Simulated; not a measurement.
Values are calculated unless marked as measured or tabulated.
Species: Np81+. Configuration: [Ne] 3s2 (the NIST ground configuration). Code: a radial shooting solver on a logarithmic mesh with Libxc functionals. Model: scalar-relativistic Kohn-Sham, LB94 model potential, spin-polarised, spherical densities, finite nucleus; Fermi nuclear charge, rms radius 5.7436 fm.

Normalised radial functions P(r) = r R(r), r in bohr:

r             1s
0.001406  3.8728
0.001745  4.4016
0.002148  4.9429
0.002666  5.5241
0.003309  6.1024
0.004074  6.6260
0.005056  7.0930
0.006275  7.4285
0.007726  7.5704
0.009589  7.4713
0.0119    7.0746
0.01465   6.3956
0.01819   5.4128
0.02257   4.2367
0.02779   3.0547
0.03449   1.9348
0.0428    1.0578
0.0527    0.4980
0.06541   0.1826
0.08118   0.0507
0.09995   0.0107
0.124     0.0014
0.154     0.0001
0.1895    0.0000
0.2352    0.0000
0.292     0.0000
0.3595    0.0000
0.4461    0.0000

1s: eigenvalue -127571 eV, 0 radial nodes, <r> = 0.0134 bohr, 90 % of the charge inside 0.0249 bohr.

Cost: the run behind this took 0.21 s on one thread (processor not recorded).
